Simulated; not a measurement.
No2+, configuration [Rn] 5f14. All-electron calculation, scalar-relativistic Kohn-Sham, BLYP, spin-polarised, spherical densities, finite nucleus; Fermi nuclear charge, rms radius 5.9 fm (estimated from 0.836 A^(1/3) + 0.57 fm). Program: a radial shooting solver on a logarithmic mesh with Libxc functionals.

Normalised radial functions P(r) = r R(r), r in bohr:

```
   r/bohr * 6s, o 6p (the largest magnitude, 1.1, reaches the edge; | marks zero, & curves that meet)
0.0004915                             o *
0.0005676                             o *
0.0006608                             o *
0.0007631                             o *
0.0008813                             o *
 0.001026                             o *
 0.001185                             o  *
 0.001368                             o  *
  0.00158                             o  *
  0.00184                             o  *
 0.002125                             o  *
 0.002454                             o   *
 0.002857                             o   *
 0.003299                             |o  *
  0.00381                             |o  *
 0.004436                             |o  *
 0.005123                             |o  *
 0.005916                             |o *
 0.006832                             |o *
 0.007954                             | o*
 0.009186                             | &
  0.01061                             |*o
  0.01235                             *  o
  0.01426                            *|  o
  0.01647                           * |   o
  0.01918                          *  |   o
  0.02215                         *   |   o
  0.02558                        *    |   o
  0.02954                       *     |   o
  0.03439                        *    |   o
  0.03971                         *   |  o
  0.04586                          *  |o
  0.05339                             &
  0.06166                           o |  *
  0.07121                         o   |    *
   0.0829                       o     |      *
  0.09574                       o     |       *
   0.1106                        o    |     *
   0.1277                          o  | *
   0.1487                          *  o
   0.1717                      *      |   o
   0.1983                   *         |      o
   0.2308                   *         |       o
   0.2666                       *     |      o
   0.3079                             |* o
   0.3584                          o  |        *
   0.4139                     o       |             *
    0.478                 o           |              *
   0.5521                  o          |        *
   0.6427                      o     *|
   0.7422                 *           |o
   0.8572        *                    |        o
   0.9979   *                         |                o
    1.152  *                          |                    o
    1.331     *                       |                      o
    1.549          *                  |                     o
    1.789                *            |                  o
    2.067                     *       |              o
    2.387                         *   |          o
    2.779                           * |      o
    3.209                            *|   o
    3.706                             * o
    4.314                             *o
    4.982                             &
```

6s: eigenvalue -78.748 eV, 5 radial nodes at r = 0.0126, 0.0533, 0.138, 0.300, 0.637 bohr, <r> = 1.21 bohr, 90 % of the charge inside 1.72 bohr. 6p: eigenvalue -40.642 eV, 4 radial nodes at r = 0.0517, 0.147, 0.332, 0.735 bohr, <r> = 1.55 bohr, 90 % of the charge inside 2.26 bohr.

Time and hardware: the run behind this took 0.46 s of wall time on one thread (processor not recorded).
